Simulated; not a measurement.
Dispersion coefficients C6 (hartree bohr^6) between ground-configuration atoms and ions, from the Casimir-Polder integral (3/pi) of alpha_A(iw) alpha_B(iw). Method: scalar-relativistic Kohn-Sham, LDA (Slater exchange, VWN5 correlation), spin-polarised, spherical densities, finite nucleus; open shells are filled with parallel spins first (spin-orbit coupling, left out, can overturn this in heavy ions); Fermi nuclear charge, rms radius of each element as measured or else 0.836 A^(1/3) + 0.57 fm; computed with a radial shooting solver on a logarithmic mesh with Libxc functionals. Response by self-consistent Sternheimer equations with the Hartree and adiabatic LDA kernel, the relativistic mass of each level held fixed and spin-orbit coupling left out. For heavy and open-shell atoms this level of theory can miss by tens of per cent.

C6,Pb+,Zr,Mg,Pb,Nb,Hs2+,Li+,Th
Pb+,225.9,,,,,,,
Zr,529.7,1513,,,,,,
Mg,329.0,964.7,618.1,,,,,
Pb,403.0,1058,668.4,766.8,,,,
Nb,434.9,1212,770.0,856.1,973.8,,,
Hs2+,185.0,402.4,246.4,316.4,334.1,155.8,,
Li+,3.613,6.387,3.712,5.521,5.495,3.297,0.09109,
Th,700.4,1968,1253,1386,1580,535.9,8.705,2565

Static polarisabilities (bohr^3): Pb+ ([Hg] 6p1) 26.50, Zr ([Kr] 4d2 5s2) 111.5, Mg ([Ne] 3s2) 70.99, Pb ([Hg] 6p2) 66.72, Nb ([Kr] 4d4 5s1) 88.00, Hs2+ ([Rn] 5f14 6d5 7s1) 17.73, Li+ ([He]) 0.2149, Th ([Rn] 6d2 7s2) 142.9. The combination rule 2 Ca Cb / ((alpha_b/alpha_a) Ca + (alpha_a/alpha_b) Cb) gives 386.2 for Hs2+-Zr, against 402.4 from the integral.

Time and hardware: 8 timed runs behind this took 0.18 to 6.3 s of wall time each (median 2.8 s), on one thread (processor not recorded).
